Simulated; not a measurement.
Isolated molecules relaxed with PBE0-D4/def2-TZVP; ΔE leaves out vibrations. CBS: MP2 limit from def2 TZ/QZ plus the TZ coupled-cluster correction, frozen cores. DFT in def2-TZVPP. For Se outer-core shells are correlated without core-valence functions, which leaves a few kJ/mol of doubt a bond. Scalar relativity is left out up to krypton. One conformer a species, not always the lowest.

Consider the formal exchange of groups at a P–Si bond: `P[SiH2][SeH]` + `[CH3][ZnH]` → `[CH3][Zn][PH2]` + `[SiH3][SeH]`.

`P[SiH2][SeH]`:

Z-matrix (Å, degrees):
```
Si
Se 1 2.282
P 1 2.247 2 109.8
H 1 1.485 2 110.7 3 -119.8
H 1 1.485 2 110.7 3 119.8
H 2 1.470 1 93.9 3 179.8
H 3 1.421 1 93.5 2 46.9
H 3 1.421 1 93.5 2 -47.0
```

`[CH3][ZnH]`:

Cartesian coordinates in Å:
```
C -0.367 -0.295 -0.529
Zn 0.638 0.514 0.922
H 0.282 -0.902 -1.166
H -1.159 -0.943 -0.145
H -0.833 0.469 -1.157
H 1.438 1.157 2.076
```

`[CH3][Zn][PH2]`:

Cartesian coordinates in Å:
```
C 0.867 0.105 1.479
Zn -0.096 0.236 -0.207
P -1.221 0.453 -2.187
H 1.942 0.008 1.304
H 0.536 -0.767 2.048
H 0.702 0.995 2.092
H -2.254 -0.424 -1.751
H -0.475 -0.606 -2.780
```

`[SiH3][SeH]`:

Cartesian coordinates in Å:
```
Si 0.068 -0.275 -0.501
Se 0.690 0.566 1.523
H -1.002 -1.295 -0.361
H 1.296 -0.901 -1.046
H -0.402 0.798 -1.413
H -0.649 1.107 1.798
```

Task: Is it downhill or uphill in electronic energy at CCSD(T)/CBS, and by how much? (An estimate is asked.)

Result: Computed: Downhill: ΔE = -34.2 kJ/mol.

Task: What do these levels give: PBE0-D4, r2SCAN0-D4, ωB97M-V, B2PLYP, r2SCANh, MP2/def2-QZVPP? (Best estimate.)

Result: The calculation gave: PBE0-D4 -27.8, r2SCAN0-D4 -30.4, ωB97M-V -30.3, B2PLYP -34.4, r2SCANh -30.6, MP2/def2-QZVPP -33.4 kJ/mol.

Largest T1 diagnostic among the species: 0.014.

The D4 term adds +7.3 kJ/mol with B3LYP and +3.8 kJ/mol with PBE0; it sums over pairs of atoms, weighted by their polarisabilities, and B3LYP, whose exchange is more repulsive, gets the larger term. Leaving LDA and LC-ωPBE aside and taking each functional with its dispersion term where it has one, the values, not all of them listed here, spread over 13.5 kJ/mol, from B2PLYP to B97M-V. LDA lies +4.5 kJ/mol from PBE without D4. In def2-TZVPP, CCSD(T) changes the Hartree–Fock value by +9.3 kJ/mol (the triples alone add +1.3 kJ/mol) and MP2 by +9.1 kJ/mol.

B3LYP here is the variant with VWN-RPA as its local correlation; programs differ in this.

Wall times of runs on species here (6 to 8 atoms): PBE0-D4/def2-TZVPP single point (4 runs), 1 to 4.5 s each on 2 to 4 threads; r2SCAN0-D4/def2-TZVPP single point (4 runs), 1.8 to 7.5 s each on 2 to 4 threads; B97M-V/def2-TZVPP single point (4 runs), 3.1 to 15 s each on 2 to 4 threads; PBE0-D4/def2-TZVP relaxation (4 runs), 3.7 to 33 s each on 2 to 4 threads; MP2/def2-QZVPP single point (2 runs), 7.5 to 23 s each on 2 threads; PBE0-D4/def2-TZVP vibrational analysis (4 runs), 20 s to 2.6 min each on 2 to 4 threads. They ran on Arm Neoverse V1 or Arm Neoverse V2 (where recorded). Some hosts were shared with other jobs. The program was a development build.
